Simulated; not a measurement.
C$_{2}$H$_{5}$ISn (`[I][SnH]1[CH2][CH2]1`). Charge 0, multiplicity 1. I, Sn takes the def2 core potential.

```csv
atom,x (Å),y (Å),z (Å)
I1,-0.7743,-2.3100,1.8736
Sn2,-0.8253,-1.4350,-0.7653
C3,1.0945,0.2654,-0.3715
C4,0.0906,1.0092,0.1394
H5,-2.0735,-0.2072,-0.4759
H6,1.4675,0.4326,-1.3759
H7,1.6562,-0.4190,0.2562
H8,-0.2254,0.8966,1.1699
H9,-0.4102,1.7674,-0.4507
```

What are the harmonic wavenumbers in cm⁻¹ at PBE0-D4/def2-TZVP (finite differences of forces, unscaled)? (Estimate.)

The calculation gave: 82, 105, 162, 180, 283, 442, 491, 545, 823, 974, 1000, 1038, 1236, 1346, 1460, 1615, 1704, 3149, 3169, 3237, 3269.

Is this a minimum?

Yes, all 21 modes are real.

Give the ideal-gas thermochemistry at 298.15 K and 1 bar (rigid rotor, harmonic oscillator; point group C1, symmetry number 1).

Zero-point energy 157.4 kJ/mol; H(298) − E = 177.9 kJ/mol; entropy 370.1 J/(mol·K), of which translation 178.9, rotation 123.5, vibration 67.7; G(298) − E = 67.6 kJ/mol. Modes under 100 cm⁻¹ are hindered rotations or soft bends, so the harmonic entropy is rough.

And at 400, 500, 600, 800 and 1000 K?


| T (K) | H − E (kJ/mol) | S (J/mol/K) | G − E (kJ/mol) |
| --- | --- | --- | --- |
| 400 | 188.7 | 400.9 | 28.3 |
| 500 | 200.6 | 427.4 | -13.1 |
| 600 | 213.6 | 451.2 | -57.1 |
| 800 | 242.4 | 492.4 | -151.6 |
| 1000 | 273.9 | 527.5 | -253.6 |

Wall-clock times of runs on this molecule (9 atoms): PBE0-D4/def2-TZVP relaxation, 27 s; PBE0-D4/def2-TZVP vibrational analysis, 1.8 min. They ran on 4 threads (processor not recorded). The program was a development build.
